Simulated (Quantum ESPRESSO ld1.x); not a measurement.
All-electron atom: Gd24+ in [Kr] 4d4.

Method: scalar-relativistic Kohn-Sham, LDA (Slater exchange, Perdew-Wang correlation), spin-polarised, spherical densities, point nucleus; open shells are filled with parallel spins first; computed with ld1.x of Quantum ESPRESSO 7.5.

Energy parts (hartree):
total: -11007.438
kinetic: 11837.975
electron-nucleus: -25742.252
Hartree: 3109.866
exchange-correlation: -213.027

Orbitals (lengths in bohr, moments of r in powers of bohr):
| orbital | occ. | eigenvalue (hartree) | <r^4> |
|---|---|---|---|
| 1s up | 1 | -1866.85 | 1.143e-06 |
| 1s down | 1 | -1866.84 | 1.143e-06 |
| 2s up | 1 | -331.130 | 0.0001816 |
| 2s down | 1 | -331.017 | 0.0001816 |
| 2p up | 3 | -297.800 | 0.0001355 |
| 2p down | 3 | -297.707 | 0.0001355 |
| 3s up | 1 | -93.9764 | 0.006869 |
| 3s down | 1 | -93.8984 | 0.006845 |
| 3p up | 3 | -83.6519 | 0.007135 |
| 3p down | 3 | -83.5694 | 0.007106 |
| 3d up | 5 | -70.1356 | 0.005582 |
| 3d down | 5 | -70.0311 | 0.005559 |
| 4s up | 1 | -37.7360 | 0.1256 |
| 4s down | 1 | -37.4424 | 0.1260 |
| 4p up | 3 | -34.0481 | 0.1472 |
| 4p down | 3 | -33.7579 | 0.1480 |
| 4d up | 4 | -29.0277 | 0.1698 |
| 4d down | 0 | -28.7406 | 0.1714 |

The highest occupied level is 4d up at -789.89 eV. For comparison, the ionisation energy in NIST's Atomic Spectra Database is 810 eV (theoretical). In exact Kohn-Sham theory the highest level is minus the ionisation energy, but local and semilocal functionals leave it too shallow, through self-interaction and a potential that decays too fast; potentials with the right tail come closer. Summed over all electrons, <r^2> = 5.063 bohr^2, which gives a Langevin (diamagnetic) susceptibility term of -4.01 x 10^-6 cm^3/mol.

Timing: the calculation behind this took 1.7 s on one thread (processor not recorded).
